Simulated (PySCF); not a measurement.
Ligand exchange on a metal centre used in film growth or etching (Zr OCH3-H). Isolated molecules, 0 K electronic values unless said otherwise. One relaxed conformer stands for each flexible species; it need not be the lowest.

The numbers are results of B3LYP-D3(BJ)/def2-TZVP // BP86-D3(BJ)/def2-SVP run with PySCF, not measurements. B3LYP has the VWN-RPA correlation part, as in Gaussian. 

```
species                                     LUMO (eV)  mean distance from the central atom to its bonded neighbours (Å)
------------------------------------------  ---------  ----------------------------------------------------------------
0 of 4 OCH3 replaced by H                       -0.12                                                             1.945
1 of 4 OCH3 replaced by H ([Zr(OCH3)3(H)])      -0.41                                                                 …
2 of 4 OCH3 replaced by H                           …                                                             1.900
3 of 4 OCH3 replaced by H ([Zr(OCH3)(H)3])      -1.94                                                             1.877
4 of 4 OCH3 replaced by H ([Zr(H)4])            -2.76                                                             1.855
```

What belongs in the gaps?


- 1 of 4 OCH3 replaced by H ([Zr(OCH3)3(H)]), mean distance from the central atom to its bonded neighbours (Å): 1.921
- 2 of 4 OCH3 replaced by H, LUMO (eV): -1.51
